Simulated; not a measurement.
Isolated molecules relaxed with PBE0-D4/def2-TZVP; ΔE leaves out vibrations. CCSD(T)/CBS adds triple-zeta CCSD(T) − MP2 to the extrapolated MP2 energy (def2 sets, frozen cores). This one scheme is used for every species. Functionals use def2-TZVPP. B3LYP here is the variant with VWN-RPA as its local correlation; programs differ in this. HSE06 is defined as in plane-wave codes. For Se outer-core shells are correlated without core-valence functions, which leaves a few kJ/mol of doubt a bond. Scalar relativity is left out up to krypton. One conformer a species, not always the lowest.

`CC(N)[SeH]` + H₂ → `CC[SeH]` + NH₃  (hydrogenolysis of a C–N bond)

```tsv
level	ΔE (kJ/mol)	difference from CCSD(T)/CBS
LDA (SPW92)	-76.3	14.0
PBE-D4	-84.0	6.3
revPBE-D4	-77.8	12.5
BLYP-D4	-83.0	7.3
r2SCAN-D4	-87.4	2.9
B97M-V	-94.4	-4.1
PBE0-D4	-89.4	0.9
B3LYP-D4	-88.6	1.7
r2SCANh-D4	-89.1	1.2
r2SCAN0-D4	-91.3	-1.0
HSE06-D4	-89.7	0.6
BHLYP-D4	-94.2	-3.9
CAM-B3LYP-D4	-90.7	-0.4
ωB97X-V	-88.6	1.7
ωB97M-V	-89.4	0.9
PBE-QIDH	-92.6	-2.3
PBE	-90.1	0.2
revPBE	-95.6	-5.3
BLYP	-96.3	-6.0
r2SCAN	-88.9	1.4
B3LYP	-98.4	-8.1
r2SCANh	-90.7	-0.4
r2SCAN0	-93.0	-2.7
HSE06	-94.5	-4.2
BHLYP	-101.4	-11.1
LC-ωPBE	-95.8	-5.5
RPA@PBE/def2-TZVPP	-87.1	3.2
HF/def2-SVP	-104.1	-13.8
MP2/def2-SVP	-81.0	9.3
CCSD/def2-SVP	-87.0	3.3
CCSD(T)/def2-SVP	-82.6	7.7
HF/def2-TZVPP	-109.8	-19.5
MP2/def2-TZVPP	-87.3	3.0
SCS-MP2/def2-TZVPP	-90.6	-0.3
CCSD/def2-TZVPP	-94.9	-4.6
CCSD(T)/def2-TZVPP	-90.0	0.3
HF/def2-QZVPP	-110.3	-20.0
MP2/def2-QZVPP	-87.7	2.6
SCS-MP2/def2-QZVPP	-91.1	-0.8
HF/CBS(def2)	-110.3	-20.0
CCSD(T)/CBS	-90.3	0
```

Largest T1 diagnostic among the species: 0.009.

From PBE to PBE0 (25 % exact exchange), in def2-TZVPP and without D4, ΔE moves by −4.5 kJ/mol. Leaving LDA and LC-ωPBE aside and taking each functional with its dispersion term where it has one, the values, not all of them listed here, spread over 16.8 kJ/mol, from B2PLYP to revPBE-D4. LDA lies +13.8 kJ/mol from PBE without D4. At CCSD(T), def2-SVP lies +7.7 kJ/mol from the extrapolated value and def2-TZVPP +0.3 kJ/mol.

CCSD(T)/CBS has its own doubt, a few kJ/mol and more with outer-core shells, so smaller differences from it don't rank the levels.

Wall times of runs on species here (2 to 11 atoms): BLYP-D4/def2-TZVPP single point (4 runs), 0.1 to 2.7 s each on 2 to 4 threads; PBE-D4/def2-TZVPP single point (4 runs), 0.1 to 3.4 s each on 2 to 4 threads; r2SCAN0-D4/def2-TZVPP single point (4 runs), 0.15 to 6.5 s each on 2 to 4 threads; HSE06-D4/def2-TZVPP single point, 4.2 s on 2 threads; wB97M-V/def2-TZVPP single point (4 runs), 0.15 to 16 s each on 2 to 4 threads; PBE0-D4/def2-TZVP vibrational analysis (4 runs), 0.15 s to 2.3 min each on 2 to 4 threads. They ran on AMD EPYC 7R13 or Arm Neoverse V2 (where recorded). Some hosts were shared, so the times are rough. The program was a development build.
